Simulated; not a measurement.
Results of a calculation; reference values are marked as such.
Neutral oganesson inside a hard spherical wall (all orbitals vanish at R), configuration held at [Rn] 5f14 6d10 7s2 7p6 and not refilled when levels cross. Code: a radial shooting solver on a logarithmic mesh with Libxc functionals. Model: scalar-relativistic Kohn-Sham, PBE, spin-unpolarised, spherical densities, point nucleus. Eigenvalues in eV, with the zero of energy where the potential of the charges vanishes at infinity; a dash marks a level that is unbound or too diffuse for the functional's potential to be trusted. A positive occupied level is held by the wall or, in an anion where self-interaction has pushed it up, behind a barrier. The pressure on the wall is -dE/dV.

| R (bohr) | E (hartree) | kinetic (hartree) | e(6p) | e(6d) | e(7s) | e(7p) | e(7d, empty) | e(6f, empty) | pressure (GPa) |
|---|---|---|---|---|---|---|---|---|---|
| free | -54493.0261 | 79189.868 | -111.73 | -35.951 | -28.626 | -7.089 | - | - | 0 |
| 15 | -54493.0261 | 79189.873 | -111.73 | -35.951 | -28.626 | -7.089 | 0.997 | 2.468 | < 0.0001 |
| 12 | -54493.0261 | 79189.872 | -111.73 | -35.950 | -28.625 | -7.089 | 1.298 | 3.475 | 0.000190 |
| 7 | -54493.0157 | 79189.966 | -111.33 | -35.560 | -28.263 | -6.765 | 3.663 | 7.650 | 0.697 |
| 4 | -54492.2522 | 79193.987 | -103.52 | -28.182 | -21.727 | 1.089 | 20.509 | 19.603 | 174 |
| 3 | -54488.9177 | 79209.477 | -89.120 | -15.056 | -8.678 | 21.308 | 55.006 | 38.201 | 1960 |
| 2.5 | -54482.0574 | 79239.326 | -71.399 | 1.846 | 11.601 | 53.465 | 103.02 | 62.136 | 8610 |
| 2 | -54459.0186 | 79330.061 | -34.716 | 42.049 | 69.469 | 140.84 | 218.05 | 118.66 | 48500 |

Time and hardware: 8 timed runs behind this took 0.23 to 0.25 s of wall time each (median 0.23 s), on one thread (processor not recorded).
